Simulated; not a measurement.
Gas-phase electronic energies from the program, PBE0-D4/def2-TZVP geometries. CCSD(T)/CBS adds triple-zeta CCSD(T) − MP2 to the extrapolated MP2 energy (def2 sets, frozen cores). Functionals use def2-TZVPP. For Ga outer-core shells are correlated without core-valence functions, which leaves a few kJ/mol of doubt a bond. Scalar relativity is left out up to krypton. Each species was taken in one conformer, which may not be the lowest.

Consider the adduct formation: `COC` + `[CH3][GaH][CH3]` → `C[O+](C)[GaH-]([CH3])[CH3]`.

Task: Is it downhill or uphill in electronic energy at CCSD(T)/CBS, and by how much? (An estimate is asked.)

Result: The calculation gave: Downhill: ΔE = -17.0 kcal/mol.

Task: What do these levels give: BLYP-D4, r2SCANh, HF/def2-SVP, CCSD/def2-SVP, MP2/def2-QZVPP, MP2/CBS(def2)? (An estimate is asked.)

Result: Computed: BLYP-D4 -14.7, r2SCANh -15.3, HF/def2-SVP -11.8, CCSD/def2-SVP -18.0, MP2/def2-QZVPP -17.6, MP2/CBS(def2) -17.3 kcal/mol.

Largest T1 diagnostic among the species: 0.011.

From BLYP to BHLYP (50 % exact exchange), in def2-TZVPP and without D4, ΔE moves by −4.8 kcal/mol. In def2-TZVPP, CCSD(T) changes the Hartree–Fock value by −8.9 kcal/mol (the triples alone add −1.2 kcal/mol) and MP2 changes it by −9.2 kcal/mol.

Wall-clock times of runs on species here (9 to 19 atoms): BLYP-D4/def2-TZVPP single point (3 runs), 0.85 to 10 s each on 2 to 4 threads, plus one NVIDIA H100 GPU for one of the runs; PBE0-D4/def2-TZVP vibrational analysis (2 runs), 36 to 84 s each on 2 to 4 threads. The processor was Arm Neoverse V1 (where recorded). Some hosts and some GPUs were shared with other jobs. The program was a development build.
